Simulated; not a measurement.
Several starts with the same atoms were relaxed. C4H11Ge, drawn as [CH2]C(C)[CH2][GeH3]. Multiplicity 2 throughout.

Atoms are numbered as in this geometry, which each start damages in one way:

```xyz
16

C     -1.8627    -0.8498    -0.6914
C     -0.6434    -0.0412    -0.5358
C     -0.9184     1.2872     0.1588
C      0.4005    -0.8609     0.2608
Ge     2.1671     0.0216     0.3941
H     -2.6810    -0.7410    -0.0058
H     -1.8525    -1.7118    -1.3309
H     -0.2039     0.1547    -1.5253
H     -1.6366     1.8730    -0.4115
H     -1.3213     1.1175     1.1557
H      0.0041     1.8625     0.2508
H      0.0125    -1.0628     1.2609
H      0.5352    -1.8301    -0.2264
H      2.2555     0.9969     1.5268
H      3.2604    -0.9819     0.5880
H      2.4844     0.7661    -0.8688
```
Charge 0, spin multiplicity 2.

Method: PBE/def2-TZVP, unrestricted as run.

ΔE is the electronic energy of the final structure above the lowest one found. Bonds are judged by distance (1.2 times the sum of covalent radii, 1.32 for bridging hydrogen, 1.5 where pieces are held stiffly; atoms across a flat four-ring of two O, N, S or halogen bridges, and doubly bridged s-block atoms, are not joined). A few starts can't show that the lowest structure is among them.

```
                               start  first stationary point            final structure  point group  ΔE (kcal/mol)
-  ---------------------------------  ----------------------  -------------------------  -----------  -------------
A  positions of C3 and Ge5 exchanged                 minimum                          …           C1              …
B     all coordinates scaled by 1.25                 minimum                 same bonds           C1           12.7
C  positions of C2 and Ge5 exchanged                 minimum  [CH2][Ge@@H]([CH3])[CH2]C           C1            0.0
D     bond C4-H13 stretched by 0.5 A                 minimum                 same bonds           C1           12.7
E    bond Ge5-H15 stretched by 0.9 A                 minimum                 same bonds           C1           12.7
```

Q: Estimate the withheld entries.

A: 
- A, ΔE (kcal/mol): 10.2
- A, final structure: [CH2][C@@H]([GeH3])CC
